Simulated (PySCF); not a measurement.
# Computed properties of In(H)2(F)(OH2) (FH₄InO), SMILES O.[InH2][F] (of its parts, which are bonded in the computed structure), neutral, multiplicity 1

In(H)2(F)(OH2) (FH₄InO), SMILES O.[InH2][F] (of its parts, which are bonded in the computed structure), neutral, multiplicity 1. Coordinates come from a B3LYP-D3(BJ)/def2-SVP optimisation. The def2 effective core potentials stand for the cores of In; spin–orbit coupling is left out. Other conformers were not sampled. All values are computed for the isolated molecule unless a solvent is named; none is compared with measurement here.

**Structure.** All 15 harmonic modes at B3LYP-D3(BJ)/def2-SVP (PySCF) are real, so it is a minimum.

**Vibrations.** The strongest infrared lines (harmonic, unscaled, degenerate partners summed) lie at 3316 cm⁻¹ (295 km/mol, H 94 %), 938 cm⁻¹ (242 km/mol, H 94 %), 1832 cm⁻¹ (204 km/mol, H 99 %). The softest mode is at 236 cm⁻¹ and the zero-point energy is 24.6 kcal/mol.

**Electronic structure.** ωB97X/def2-TZVPD (PySCF) places the frontier levels at -10.91 and 0.73 eV, a gap of 11.64 eV, and gives a dipole moment of 2.65 D and a mean polarisability of 46.4 bohr³.

**Excitations.** TDDFT-ωB97X/def2-SVPD (PySCF) has S1 at 6.49 eV (191 nm, f = 0.003, weak); the most intense of the 10 singlets computed lies at 8.21 eV (f = 0.45). T1 (TDA) is at 6.17 eV. No vertical singlet excitation falls in the visible range (under 3.1 eV).
